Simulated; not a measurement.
The numbers below are computed, except where a source is named.
Initial-state core-level shifts of neutral francium when its valence configuration changes from [Rn] 7s1. Code: a radial shooting solver on a logarithmic mesh with Libxc functionals. Model: Dirac Kohn-Sham, BLYP, spin-unpolarised, spherical densities, point nucleus; open shells are shared between the two j in proportion to 2j + 1. Shifts are changes of the shell-averaged eigenvalues in eV (positive: less bound).

valence          1s      2p      3p      5d
7p1          -1.460  -1.457  -1.459  -1.451
7s0.5 7p0.5  -0.761  -0.760  -0.761  -0.757
6d1          -0.645  -0.627  -0.626  -0.608
6d0.5 7s0.5  -0.393  -0.384  -0.384  -0.375

Run times: 5 timed runs behind this needed 0.26 to 0.3 s of wall time each (median 0.29 s), on one thread (processor not recorded).
